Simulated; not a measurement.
Reactions of CH₃ClF₂Sn, SMILES `[CH3][Sn]([F])([F])[Cl]`.

Program: an electronic-structure code. Geometries: PBE0-D4/def2-TZVP. ΔE: electronic, gas phase. CCSD(T)/CBS is the MP2 limit (def2-TZVPP, def2-QZVPP) plus CCSD(T) − MP2 in def2-TZVPP, frozen cores. This one scheme is used for every species. Elements past krypton have def2 core potentials. For Br, I, Sn outer-core shells are correlated without core-valence functions, which leaves a few kJ/mol of doubt a bond. Scalar relativity is left out up to krypton. One conformer a species, not always the lowest.

**Question.** Order these by ΔE at CCSD(T)/CBS, lowest first. (Best estimate.)
A. `[CH3][Sn]([F])([F])[Cl]` + HBr → `[F][Sn]([F])([Cl])[Br]` + CH₄
B. `[CH3][Sn]([F])([F])[Cl]` + H₂S → `[CH3][Sn]([F])([F])[SH]` + HCl
C. `[CH3][Sn]([F])([F])[Cl]` → `[F][Sn][F]` + `CCl`
D. `[CH3][Sn]([F])([F])[Cl]` + `CC(C)I` → `[CH3][Sn]([F])([F])[I]` + `CC(C)Cl`

**Answer.** A (-20.3 kcal/mol), D (-1.8 kcal/mol), B (+5.7 kcal/mol), C (+25.8 kcal/mol).

Largest T1 diagnostic: 0.017, for `[F][Sn][F]`.

Wall times of runs on species here: MP2/def2-QZVPP single point (6 runs), 2.4 to 32 s each. They ran on 2 to 4 threads of various AMD EPYC and Arm Neoverse processors (where recorded), plus one NVIDIA H100 GPU for one of the runs. Some shared hosts and GPUs; development build.
